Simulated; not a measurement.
Reactions of C₂H₇AlOSi (`C=[C]([AlH2])[SiH2]O`).

Computed with an electronic-structure code on PBE0-D4/def2-TZVP structures; ΔE is electronic, products minus reactants. CCSD(T)/CBS adds triple-zeta CCSD(T) − MP2 to the extrapolated MP2 energy (def2 sets, frozen cores). This one scheme is used for every species. def2 core potentials past Kr. For Te outer-core shells are correlated without core-valence functions, which leaves a few kJ/mol of doubt a bond. One conformer a species, not always the lowest.

(1) Order these by ΔE at CCSD(T)/CBS, lowest first. (An estimate is asked.)
A. `C=[C]([AlH2])[SiH2]O` + `S[SiH](Cl)Cl` → `O[SiH2]S[SiH](Cl)Cl` + `C=[CH][AlH2]`
B. `C=[C]([AlH2])[SiH2]O` → `C=[C](O)[AlH2]` + `[SiH2]`
C. `C=[C]([AlH2])[SiH2]O` + CH₃NH₂ → `CN[SiH2]O` + `C=[CH][AlH2]`
D. `C=[C]([AlH2])[SiH2]O` + `CC[TeH]` → `[AlH2][CH2]C[TeH]` + `C=C[SiH2]O`
E. `C=[C]([AlH2])[SiH2]O` → `C=[CH][AlH2]` + `O[SiH]`
F. `C=[C]([AlH2])[SiH2]O` → `O/C=[C](\[AlH2])[SiH3]`
G. `C=[C]([AlH2])[SiH2]O` + `NCS` → `[AlH2][NH]CS` + `C=C[SiH2]O`
H. `C=[C]([AlH2])[SiH2]O` + SiH₄ → `C=C([SiH3])[SiH2]O` + `[AlH3]`

Largest T1 diagnostic: 0.016, for `O[SiH]`.

## Answers

(1) G (-90.7 kJ/mol), A (-67.9 kJ/mol), C (-54.1 kJ/mol), H (+16.7 kJ/mol), D (+27.5 kJ/mol), F (+126.5 kJ/mol), E (+197.8 kJ/mol), B (+402.4 kJ/mol).

Wall-clock times of runs on species here: PBE0-D4/def2-TZVP vibrational analysis (15 runs), 0.9 s to 4 min each. They ran on 2 to 4 threads of AMD EPYC 9R14 or Arm Neoverse V2 (where recorded). Some shared hosts; development build.
